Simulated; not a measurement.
Results of a calculation; reference values are marked as such.
Polarisability of the dubnium ion Db+, [Rn] 5f14 6d2 7s2, at imaginary frequency. Level of theory: scalar-relativistic Kohn-Sham, LB94 model potential, spin-polarised, spherical densities, finite nucleus; open shells are filled with parallel spins first (spin-orbit coupling, left out, can overturn this in heavy ions); Fermi nuclear charge, rms radius 5.96 fm (estimated from 0.836 A^(1/3) + 0.57 fm) (a radial shooting solver on a logarithmic mesh with Libxc functionals). Response by self-consistent Sternheimer equations with the Hartree and adiabatic LDA kernel, the relativistic mass of each level held fixed and spin-orbit coupling left out.

w (hartree)  alpha1(iw) (bohr^3)
0.00266                    33.91
0.0143                     33.85
0.0360                     33.51
0.0697                     32.45
0.118                      30.12
0.186                      26.18
0.280                      20.97
0.413                      15.51
0.605                      10.77
0.892                      7.146
1.35                       4.535
2.12                       2.681
3.59                       1.391
6.94                      0.5550
17.5                      0.1264

Static values: alpha1 = 33.92 bohr^3 (5.026 angstrom^3; uncoupled 62.03). C6 = 347.1, triple-dipole C9 = 8042 atomic units. One-pole (London) frequency 4 C6 / (3 alpha1^2) = 0.402 hartree, against 0.595 for minus the highest occupied eigenvalue.

The calculation behind this took 2.3 s of wall time on one thread (processor not recorded).
